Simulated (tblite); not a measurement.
Species: C7H10Ge.
Atom-mapped SMILES: `[CH3:1][C:2]#[C:3][C@H:4]1[CH:5]=[CH:6][CH2:7][GeH2:8]1` (hydrogens: H9, H10, H11 on C1; H12 on C4; H13 on C5; H14 on C6; H15, H16 on C7; H17, H18 on Ge8)

Computed with GFN2-xTB (tblite), gas phase: L-BFGS steps from a force-field or distance-geometry start until the largest atomic force falls under 0.01 eV/Å.

Step 93: E = -596.0466 eV
```
atom  x, y, z in Å  |  force x, y, z in eV/Å
C1      3.7332   -0.1208   -0.1112   -0.019  -0.017  -0.002
C2      2.3294   -0.1573   -0.4701   -0.006   0.007   0.016
C3      1.1692   -0.1834   -0.7747    0.001   0.022   0.005
C4     -0.2377   -0.2435   -1.1048    0.004  -0.014   0.009
C5     -0.9537   -1.2555   -0.2459   -0.034   0.003   0.029
C6     -2.0743   -0.9392    0.3812    0.004   0.020   0.001
C7     -2.6730    0.4294    0.2475    0.005   0.047  -0.019
Ge8    -1.2903    1.4333   -0.7675    0.021  -0.038  -0.011
H9      4.0014    0.8680    0.2640   -0.011  -0.027  -0.024
H10     4.3493   -0.3511   -0.9814   -0.011   0.024   0.012
H11     3.9367   -0.8588    0.6657   -0.007   0.014  -0.004
H12    -0.3292   -0.5349   -2.1591    0.003  -0.005   0.004
H13    -0.5096   -2.2369   -0.1593    0.023  -0.006  -0.012
H14    -2.5972   -1.6518    1.0041    0.001  -0.030  -0.009
H15    -2.9001    0.8495    1.2292    0.018  -0.014  -0.017
H16    -3.6187    0.3731   -0.2976    0.026   0.001   0.013
H17    -1.7898    2.1063   -2.0216   -0.015   0.013  -0.004
H18    -0.5546    2.4801    0.0250   -0.002  -0.001   0.011
```

Step 94: E = -596.0470 eV
```
atom  x, y, z in Å  |  force x, y, z in eV/Å
C1      3.7271   -0.1174   -0.1015   -0.014  -0.021  -0.003
C2      2.3251   -0.1548   -0.4673   -0.016   0.004   0.021
C3      1.1664   -0.1843   -0.7779    0.006   0.026   0.006
C4     -0.2392   -0.2455   -1.1149    0.002  -0.029   0.011
C5     -0.9569   -1.2600   -0.2597   -0.033   0.003   0.035
C6     -2.0710   -0.9409    0.3777    0.001   0.023   0.008
C7     -2.6622    0.4329    0.2590    0.002   0.035  -0.013
Ge8    -1.2921    1.4305   -0.7768    0.041  -0.028   0.001
H9      3.9945    0.8709    0.2751   -0.015  -0.018  -0.033
H10     4.3468   -0.3499   -0.9681   -0.006   0.032   0.002
H11     3.9291   -0.8540    0.6767   -0.018   0.000   0.007
H12    -0.3260   -0.5356   -2.1697    0.007  -0.009   0.001
H13    -0.5184   -2.2453   -0.1825    0.016   0.014  -0.015
H14    -2.5942   -1.6541    1.0004    0.008  -0.026  -0.018
H15    -2.8664    0.8520    1.2466    0.015  -0.021  -0.027
H16    -3.6186    0.3852   -0.2680    0.026   0.000   0.020
H17    -1.8062    2.0962   -2.0280   -0.016   0.015  -0.010
H18    -0.5467    2.4806    0.0022   -0.006   0.001   0.008
```

Step 95: E = -596.0475 eV
```
atom  x, y, z in Å  |  force x, y, z in eV/Å
C1      3.7202   -0.1130   -0.0931   -0.003  -0.017  -0.001
C2      2.3201   -0.1524   -0.4647   -0.023  -0.002   0.023
C3      1.1632   -0.1868   -0.7815    0.006   0.025   0.008
C4     -0.2411   -0.2494   -1.1239   -0.001  -0.039   0.009
C5     -0.9611   -1.2650   -0.2711   -0.006   0.001   0.023
C6     -2.0688   -0.9420    0.3748   -0.009   0.013   0.022
C7     -2.6514    0.4369    0.2681    0.015   0.003  -0.008
Ge8    -1.2917    1.4266   -0.7848    0.058  -0.008   0.006
H9      3.9863    0.8750    0.2842   -0.018   0.000  -0.036
H10     4.3438   -0.3461   -0.9562    0.002   0.033  -0.016
H11     3.9223   -0.8475    0.6862   -0.029  -0.021   0.023
H12    -0.3244   -0.5382   -2.1791    0.010  -0.015  -0.003
H13    -0.5277   -2.2537   -0.2026    0.008   0.026  -0.015
H14    -2.5924   -1.6559    0.9973    0.011  -0.013  -0.026
H15    -2.8351    0.8544    1.2594    0.005  -0.011  -0.006
H16    -3.6157    0.3964   -0.2426   -0.005   0.001   0.009
H17    -1.8182    2.0903   -2.0310   -0.017   0.015  -0.020
H18    -0.5372    2.4769   -0.0160   -0.004   0.009   0.010
```

Step 96: E = -596.0475 eV
```
atom  x, y, z in Å  |  force x, y, z in eV/Å
C1      3.7049   -0.1116   -0.0691    0.001  -0.018  -0.007
C2      2.3097   -0.1483   -0.4599   -0.037  -0.011   0.020
C3      1.1574   -0.1836   -0.7939    0.024   0.017   0.023
C4     -0.2442   -0.2502   -1.1486    0.000  -0.045   0.004
C5     -0.9644   -1.2711   -0.3013   -0.016   0.003   0.035
C6     -2.0566   -0.9440    0.3703    0.013   0.012   0.000
C7     -2.6268    0.4441    0.2956   -0.027  -0.025   0.031
Ge8    -1.2965    1.4222   -0.8068    0.034   0.040   0.025
H9      3.9689    0.8754    0.3107   -0.021   0.021  -0.035
H10     4.3411   -0.3473   -0.9222   -0.003   0.031  -0.024
H11     3.8961   -0.8442    0.7145   -0.041  -0.031   0.024
H12    -0.3186   -0.5350   -2.2052    0.014  -0.025  -0.003
H13    -0.5390   -2.2663   -0.2571   -0.024   0.068  -0.003
H14    -2.5759   -1.6625    0.9919    0.012   0.004  -0.035
H15    -2.7606    0.8569    1.3005    0.011  -0.043  -0.109
H16    -3.6159    0.4174   -0.1733    0.084   0.009   0.057
H17    -1.8620    2.0653   -2.0492   -0.004   0.001   0.002
H18    -0.5266    2.4893   -0.0735   -0.020  -0.007  -0.004
```

**Question.** Estimate the geometry and energy of step 97. (The exact step hangs on the optimiser's Hessian estimate; all steps are aligned on step 96, rigid shifts and turns removed.)

**Answer.** E = -596.0483 eV, largest force 0.050 eV/Å
```
atom  x, y, z in Å  |  force x, y, z in eV/Å
C1      3.7086   -0.1116   -0.0779    0.008  -0.007   0.002
C2      2.3119   -0.1500   -0.4613   -0.012  -0.012   0.021
C3      1.1586   -0.1850   -0.7904   -0.003   0.009   0.014
C4     -0.2438   -0.2520   -1.1397   -0.001  -0.025  -0.003
C5     -0.9642   -1.2694   -0.2890    0.027  -0.001   0.000
C6     -2.0611   -0.9426    0.3729   -0.003  -0.009   0.014
C7     -2.6335    0.4421    0.2844    0.018  -0.036   0.005
Ge8    -1.2924    1.4226   -0.7991    0.034   0.033   0.004
H9      3.9722    0.8760    0.3000   -0.017   0.023  -0.025
H10     4.3410   -0.3443   -0.9342    0.001   0.020  -0.030
H11     3.9044   -0.8440    0.7047   -0.034  -0.030   0.022
H12    -0.3221   -0.5385   -2.1956    0.012  -0.027  -0.005
H13    -0.5353   -2.2614   -0.2373   -0.011   0.030   0.001
H14    -2.5823   -1.6603    0.9937    0.006   0.006  -0.026
H15    -2.7850    0.8557    1.2825   -0.003   0.004  -0.003
H16    -3.6119    0.4097   -0.1988   -0.011   0.010   0.009
H17    -1.8447    2.0777   -2.0401   -0.008   0.002  -0.009
H18    -0.5291    2.4820   -0.0515   -0.003   0.008   0.010
```

The energy changes by -0.0008 eV. The first-order estimate −F·Δx gives -0.0015 eV and the mean of the old and new forces, exact on a quadratic surface, -0.0008 eV. The step makes an angle of 84° with the force vector and moves no atom by more than 0.030 Å.

What follows is the cost of the whole relaxation. On one thread, Arm Neoverse N1 (aarch64), no GPU, on a shared host, this took 1.4 s of wall time.
